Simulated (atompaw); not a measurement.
Pseudopotential generation for Ba (Z = 56): PAW (atompaw), LDA (PW92), scalar-relativistic.

```
Element                 : barium (Ba)
Generator               : atompaw 4.2.0.5
Type                    : PAW
Functional              : LDA (PW92)
Relativity              : scalar-relativistic
Frozen core             : [Xe]
Valence charge          : 2
Reference configuration : 5d0 6s2 6p0
Partial waves           : 6s (bound): rc 3.00 bohr; 6s channel at 0.9 Ry: rc 3.00 bohr; 6p (bound, empty): rc 3.00 bohr; 6p channel at 0.35 Ry: rc 3.00 bohr; 5d (bound, empty): rc 3.00 bohr; 5d channel at 0.75 Ry: rc 3.00 bohr
Local potential         : bessel scheme, radius 2.45 bohr
Core correction         : smooth core density matched at 1.60 bohr
Augmentation charge     : sinc compensation charge, radius 2.50 bohr; PAW radius 3.00 bohr; waves and projectors: custom rrkj gramschmidtortho
```

All-electron outer shells of the reference configuration (LDA (PW92), scalar-relativistic, ld1.x):

```tsv
shell	level (eV)	outermost node (bohr)	outermost maximum (bohr)
5s	-33.80	0.80	1.47
5p	-18.81	0.86	1.67
6s	-3.35	1.96	4.05
5d	-2.13	1.00	2.52
6p	-1.28	2.36	5.40
```

Question: Estimate the cutoffs (Ry, on a coarse ladder) from which the occupation-weighted sum of valence levels, in a spherical-Bessel basis at the reference potential, stays within 10 and 1 mRy of its value at 400 Ry.

Answer: 10 Ry and 12 Ry.

Question: Does the potential have ghost states?

Answer: Ghost states, extra bound levels that the all-electron valence spectrum of the same l lacks: s at -19.8 eV, p at -19.1 eV. A true bound ghost makes a file unfit for plane-wave use.

Question: Is the overlap operator S = 1 + Σ q|β⟩⟨β| positive definite (Bessel basis up to 400 Ry)?

Answer: Barely: its lowest eigenvalue is 0.009 (s channel).

The atompaw run behind this needed 8.8 s (wall time) on one thread (processor not recorded).
